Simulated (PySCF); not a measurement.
# Structure from NMR data

An unknown has the formula C$_{4}$H$_{5}$FO$_{3}$Si. Its calculated NMR data are:

1H NMR (300 MHz, computed): δ 7.47 (m, 1H), 6.50 (m, 1H), 5.13 (s, 1H), 2.28 (br s, 2H).

13C{1H} NMR (computed): δ 174.1 (C), 150.7 (CH), 145.3 (C), 107.8 (CH).

PySCF 2.14 calculation with coordinates at the GFN2-xTB level and PBE0/pcSseg-1 with gauge-including orbitals; isolated molecule, non-relativistic, single conformer, one averaged value for each set of equivalent atoms.

Referencing at the same level of theory: TMS for 1H (σref 31.72), 13C (σref 186.93).

Choose the structure that fits.
A. O=C1OCOC=C1[SiH2]F
B. O[SiH](O)c1occc1F
C. O=C1OCC=C1O[SiH2]F
D. C=CC(=O)[Si@H](F)OC=O

Results:

B. 

The formula gives 3 degrees of unsaturation (1 ring in the answer). 4 carbon signals for 4 carbons: no two carbons are equivalent. Carbon types of the structure: 2 × C, 2 × CH, leaving 3 H on heteroatoms. δC 174.1: aromatic carbon bearing fluorine; σ withdrawal by the attached heteroatom moves it downfield of the ring CH carbons. δC 150.7: aromatic CH next to the ring oxygen. δC 145.3: substituted aromatic carbon next to the ring oxygen. δC 107.8: aromatic CH. δH 6.50: hydrogen on an aromatic CH; it sits in the deshielding region of the aromatic ring current.

The others: O=C1OCC=C1O[SiH2]F has carbons computed at 179.8, 150.9, 121.3, 72.7, with a different DEPT pattern; O=C1OCOC=C1[SiH2]F has carbons computed at 172.5, 166.1, 107.8, 93.4, with a different DEPT pattern; C=CC(=O)[Si@H](F)OC=O would give 5 signals for carbon-bound and other non-exchanging H, not 3.

OH and NH positions are those of a molecule without intermolecular hydrogen bonds; in solution they move with solvent, concentration and temperature, and exchange usually removes their couplings. Splittings by 19F in the carbon and heteronuclear signals aren't shown, as no couplings were computed. Shifts are as computed. Against solution values, carbons near 30 ppm lie about +3 ppm off and those near 130 ppm about +5 ppm (rms about the fit 2.1 ppm; single classes can miss by 10 ppm). Of 1328 compounds with measured shifts, 309 miss one by over three times the rms of a fit or turn the order of signals round; such compounds aren't used in these exercises. Signals without a measured value on file couldn't be tested in this way; 1H shifts scatter by 0.2 ppm about their fit, and single ones miss by 0.5 ppm. Multiplicities follow the n + 1 count of equivalent neighbours, as no J values were calculated; m marks all less simple cases, F and P coupling included.

Timing: 4 timed runs behind this (PBE0/pcSseg-1 NMR shielding; inputs of 14 atoms) needed 26 to 53 s of wall time each, on one thread of various Arm Neoverse processors. The hosts were shared with other jobs.
